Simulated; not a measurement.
Cost and result for the atomization energy of C6H13N, SMILES `NC1CCCCC1` (20 atoms, 20 bonds).

Cartesian coordinates in Å:
```
N 0.1635 1.5768 1.4200
C 0.4958 0.1729 1.2025
C -0.7864 -0.6427 1.0616
C -1.4911 -0.3928 -0.2663
C -0.5595 -0.6483 -1.4437
C 0.7184 0.1715 -1.3245
C 1.4154 -0.0882 0.0042
H 1.0088 2.1251 1.5267
H -0.3280 1.9586 0.6213
H 1.0114 -0.1628 2.1092
H -0.5302 -1.7063 1.1298
H -1.4482 -0.4132 1.9005
H -1.8592 0.6400 -0.3076
H -2.3794 -1.0271 -0.3393
H -1.0671 -0.4299 -2.3880
H -0.2988 -1.7142 -1.4682
H 0.4753 1.2380 -1.4126
H 1.3953 -0.0518 -2.1542
H 2.3166 0.5281 0.0932
H 1.7475 -1.1337 0.0356
```

The species carries charge 0 and has multiplicity 1. The geometry is a stationary point of PBE0-D4/def2-TZVP. It is one conformer, not always the lowest. Program: an electronic-structure code. All runs use 2 threads of an AMD EPYC 7R13 on a shared host and a share of an NVIDIA H100 80 GB. Times are those of one run each, without the atoms' runs, and a repeat can differ threefold. Electronic energies, without spin–orbit coupling; frozen cores. CCSD(T)/CBS adds CCSD(T) − MP2 in def2-TZVPP to the MP2 limit, and its time is that of the two runs behind it. T1 = 0.009.

CCSD(T)/CBS is a level of theory with its own doubt, some kJ/mol a heavy atom from the limit and from the frozen cores, so smaller differences don't rank the functionals.

| level | functions | wall time |
| --- | --- | --- |
| revPBE-D4/def2-TZVPP | 399 | 9 s |
| PBE-QIDH/def2-TZVPP | 399 | 13 s |
| B2PLYP/def2-TZVPP | 399 | 13 s |
| CCSD(T)/def2-SVP | 163 | 13 s |
| B97M-V/def2-TZVPP | 399 | 13 s |
| BHLYP-D4/def2-TZVPP | 399 | 13 s |
| MP2/def2-QZVPP | 789 | 14 s |
| BLYP-D4/def2-TZVPP | 399 | 14 s |
| r2SCAN-D4/def2-TZVPP (with forces) | 399 | 15 s |
| ωB97X-V/def2-TZVPP | 399 | 15 s |
| CAM-B3LYP-D4/def2-TZVPP | 399 | 16 s |
| CCSD(T)/def2-TZVPP | 399 | 25 s |
| CCSD(T)/CBS(def2) | – | 39 s |

Question: What atomization energy does each give, and how far from CCSD(T)/CBS? (Best estimate.)

Answer: The calculation gave: 
```json
{"level": "revPBE-D4/def2-TZVPP", "atomization (kcal/mol)": "1932.5", "difference from CCSD(T)/CBS": "1.0", "per bond": "0.0"}
{"level": "PBE-QIDH/def2-TZVPP", "atomization (kcal/mol)": "1933.0", "difference from CCSD(T)/CBS": "1.5", "per bond": "0.1"}
{"level": "B2PLYP/def2-TZVPP", "atomization (kcal/mol)": "1912.5", "difference from CCSD(T)/CBS": "-19.0", "per bond": "-1.0"}
{"level": "CCSD(T)/def2-SVP", "atomization (kcal/mol)": "1856.7", "difference from CCSD(T)/CBS": "-74.8", "per bond": "-3.7"}
{"level": "B97M-V/def2-TZVPP", "atomization (kcal/mol)": "1933.7", "difference from CCSD(T)/CBS": "2.2", "per bond": "0.1"}
{"level": "BHLYP-D4/def2-TZVPP", "atomization (kcal/mol)": "1888.2", "difference from CCSD(T)/CBS": "-43.3", "per bond": "-2.2"}
{"level": "MP2/def2-QZVPP", "atomization (kcal/mol)": "1936.1", "difference from CCSD(T)/CBS": "4.6", "per bond": "0.2"}
{"level": "BLYP-D4/def2-TZVPP", "atomization (kcal/mol)": "1923.8", "difference from CCSD(T)/CBS": "-7.7", "per bond": "-0.4"}
{"level": "r2SCAN-D4/def2-TZVPP (with forces)", "atomization (kcal/mol)": "1934.1", "difference from CCSD(T)/CBS": "2.6", "per bond": "0.1"}
{"level": "ωB97X-V/def2-TZVPP", "atomization (kcal/mol)": "1937.8", "difference from CCSD(T)/CBS": "6.3", "per bond": "0.3"}
{"level": "CAM-B3LYP-D4/def2-TZVPP", "atomization (kcal/mol)": "1942.9", "difference from CCSD(T)/CBS": "11.4", "per bond": "0.6"}
{"level": "CCSD(T)/def2-TZVPP", "atomization (kcal/mol)": "1888.5", "difference from CCSD(T)/CBS": "-43.0", "per bond": "-2.2"}
{"level": "CCSD(T)/CBS(def2)", "atomization (kcal/mol)": "1931.5", "difference from CCSD(T)/CBS": "0.0", "per bond": "0.0"}
```

From r2SCAN to r2SCAN0 (25 % exact exchange), in def2-TZVPP and without D4, the atomization energy moves by −17.6 kcal/mol: exact exchange takes away binding that semilocal exchange gives to molecules. The D4 term adds +17.9 kcal/mol with B3LYP and +9.5 kcal/mol with PBE0; it sums over pairs of atoms, weighted by their polarisabilities, and B3LYP, whose exchange is more repulsive, gets the larger term. Leaving LDA and LC-ωPBE aside and taking each functional with its dispersion term where it has one, the values, not all of them listed here, spread over 85.9 kcal/mol, from BHLYP-D4 to PBE-D4. LDA lies +242.6 kcal/mol from PBE without D4, its usual overbinding.

B3LYP here is the variant with VWN-RPA as its local correlation; programs differ in this.
